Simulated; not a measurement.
System: HSe (charge +1, triplet). SMILES: [SeH+]
Coordinates optimised at B3LYP-D3(BJ)/def2-TZVP:
```
Se
H 1 1.4947
```
Charge +1, spin multiplicity 3.

Question: Give the harmonic wavenumbers at B3LYP-D3(BJ)/def2-TZVP (finite differences of forces, unscaled).

Answer: 2309 cm⁻¹. Zero-point energy 3.3 kcal/mol.

Question: From these and the geometry, give the ideal-gas thermochemistry at 298.15 K and 1 atm (rigid rotor, harmonic oscillator).

Answer: Point group C∞v, rotational symmetry number 1. Rotational constants 227.3, 227.3 GHz. S(trans) 39.05, S(rot) 8.56, S(vib) 0.00, S(elec, spin only) 2.18, S 49.8 cal/(mol K). H(298) - H(0) 2.07 kcal/mol; G - E(el) -9.5 kcal/mol.
